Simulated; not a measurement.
Start from `[Li][c]1ccccc1` and change one atom or group to get `C=COCc1ccccc1`.

PBE0-D4/def2-TZVP geometries, multiplicity 1. Each molecule was computed in one conformer, which needn't be the lowest.

```tsv
property	`[Li][c]1ccccc1`
HOMO energy (PBE/def2-TZVPP) / eV	-4.26
HOMO–LUMO gap (ωB97M-V/def2-TZVPP) / eV	7.15
LUMO energy (PBE0/def2-TZVPP) / eV	-1.17
HOMO–LUMO gap (PBE0/def2-TZVPP) / eV	4.34
LUMO energy (PBE/def2-TZVPP) / eV	-1.69
size of the dipole moment (ωB97M-V/def2-TZVPP) / D	6.64
```

(1) Give the same properties after the change, and the shifts. (An estimate is asked.)

Answers

(1) The program gave:
| property | `C=COCc1ccccc1` | shift |
| --- | --- | --- |
| HOMO energy (PBE/def2-TZVPP) / eV | -5.30 | -1.04 |
| HOMO–LUMO gap (ωB97M-V/def2-TZVPP) / eV | 10.28 | 3.13 |
| LUMO energy (PBE0/def2-TZVPP) / eV | -0.50 | 0.67 |
| HOMO–LUMO gap (PBE0/def2-TZVPP) / eV | 6.01 | 1.67 |
| LUMO energy (PBE/def2-TZVPP) / eV | -1.44 | 0.25 |
| size of the dipole moment (ωB97M-V/def2-TZVPP) / D | 1.58 | -5.06 |

With PBE0 the HOMO falls by 1.00 eV and the LUMO rises by 0.67 eV, so the gap widens by about 1.67 eV. PBE moves the HOMO by -1.04 eV and ωB97M-V by -0.95 eV. Dipoles are sizes alone; their direction can turn.

Positive LUMOs are unbound, so they and the gaps depend on the basis.

Wall-clock times of runs on species here (12 to 20 atoms): PBE0-D4/def2-TZVPP single point (2 runs), 2.6 to 2.7 s each on 4 to 6 threads, plus one NVIDIA H100 GPU for one of the runs; PBE0-D4/def2-TZVP vibrational analysis, 2.6 min on 4 threads. The processor wasn't recorded. Some GPUs were shared with other jobs. The program was a development build.
